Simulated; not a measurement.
A set of 12 reactions (redistribution), with CCSD(T)/CBS values in kJ/mol:

```csv
reaction,ΔE
`B[SiH](F)C=C` + `BC[SiH3]` → `B[SiH](B)F` + `C=CC[SiH3]`,79.7
`C[S][SbH][CH3]` + `[CH3][Sn][CH3]` → `C[S][SbH2]` + `C[CH2][Sn][CH3]`,43.4
`[SiH3][CH2][SbH2]` + `F[SiH2]CS` → `SC[SiH2][SbH2]` + `FC[SiH3]`,200.2
`N[Si]1([AlH2])CO1` + `OBCCl` → `OB[CH2][AlH2]` + `N[Si]1(Cl)CO1`,-180.2
`CB[Te][AlH2]` + `[CH3][AlH][SiH2]C` → `CB[Te]C` + `C[SiH2][AlH][AlH2]`,136.1
`CC[BH][SnH3]` + `B[SeH]` → `[SeH][SnH3]` + `BBCC`,19.1
`[SiH3][GeH2][SiH2][GeH2][SiH2][GeH3]` + `C=C[SiH3]` → `C=C[SiH2][GeH3]` + `[SiH3][GeH2][SiH2][GeH2][SiH3]`,9.0
`C[SiH]1[SiH2]S1` + `N[Si](N)([SiH3])Cl` → `C[Si@@H]1S[Si@@H]1N` + `N[SiH]([SiH3])Cl`,14.6
`O=C([SiH3])[SiH](O)Cl` + `C[SiH](F)F` → `C[SiH](O)Cl` + `O=C([SiH3])[SiH](F)F`,17.4
`[SH][AlH][Br]` + `C[N](C)[Ge]([OH])([N](C)C)[N](C)C` → `C[N](C)[Al]([SH])[Br]` + `C[N](C)[GeH]([OH])[N](C)C`,-65.8
`OC[SiH2]O[SiH3]` + `O[SiH2]C[TeH]` → `OC[SiH2][SiH2]O` + `[SiH3]OC[TeH]`,235.1
`[OH][GeH]([OH])[O][SiH3]` + `FC[SiH2]CF` → `[OH][GeH]([OH])[CH2]F` + `FC[SiH2]O[SiH3]`,-39.3
```

Isolated molecules relaxed with PBE0-D4/def2-TZVP; ΔE leaves out vibrations. CCSD(T)/CBS is the MP2 limit (def2-TZVPP, def2-QZVPP) plus CCSD(T) − MP2 in def2-TZVPP, frozen cores. DFT in def2-TZVPP. B3LYP here is the variant with VWN-RPA as its local correlation; programs differ in this. def2 core potentials past Kr. For Br, Ge, Sb, Se, Sn, Te outer-core shells are correlated without core-valence functions, which leaves a few kJ/mol of doubt a bond. Scalar relativity is left out up to krypton. One conformer a species, not always the lowest.

Give the mean, mean absolute and largest difference (level minus CCSD(T)/CBS, kJ/mol) for: PBE-D4, r2SCAN-D4, PBE0-D4, ωB97X-V, ωB97M-V, B2PLYP, PBE, PBE0, B3LYP, HF/def2-TZVPP, SCS-MP2/def2-TZVPP, HF/def2-QZVPP, MP2/def2-QZVPP, CCSD/CBS(def2). (An estimate is asked.)

The calculation gave: 
```csv
level,mean,mean absolute,largest
PBE-D4,-6.4,10.9,-39.8
r2SCAN-D4,-3.0,4.8,-14.0
PBE0-D4,-4.5,6.9,-23.9
ωB97X-V,-2.9,4.6,-12.7
ωB97M-V,-0.6,3.7,12.3
B2PLYP,-2.4,3.2,-7.8
PBE,-8.2,12.6,-42.9
PBE0,-6.1,8.4,-26.4
B3LYP,-6.4,7.6,-18.8
HF/def2-TZVPP,-3.5,7.3,-23.6
SCS-MP2/def2-TZVPP,1.4,3.6,8.1
HF/def2-QZVPP,-3.5,7.5,-25.3
MP2/def2-QZVPP,3.4,6.1,14.4
CCSD/CBS(def2),-0.8,1.7,-4.5
```

The largest T1 diagnostic in the set is 0.014, for `O=C([SiH3])[SiH](F)F` (customary mark 0.02).

CCSD(T)/CBS is a level of theory with its own doubt, and the functionals carry their triple-zeta basis error, so these figures describe this set and don't rank the functionals.

Wall times of runs on species here (5 to 30 atoms): PBE-D4/def2-TZVPP single point (48 runs), 1.1 to 15 s each on 2 to 11 threads, plus one NVIDIA H100 GPU for 5 of the runs; wB97X-V/def2-TZVPP single point (48 runs), 2.3 to 43 s each on 2 to 11 threads, plus one NVIDIA H100 GPU for 5 of the runs; PBE0-D4/def2-TZVP relaxation (48 runs), 9 s to 3.1 min each on 2 to 11 threads, plus one NVIDIA H100 GPU for 6 of the runs; CCSD(T)/def2-QZVPP single point, 3.2 min on 2 threads. They ran on various AMD EPYC, Arm Neoverse and Intel Xeon processors (where recorded). Some hosts and some GPUs were shared with other jobs. The program was a development build.
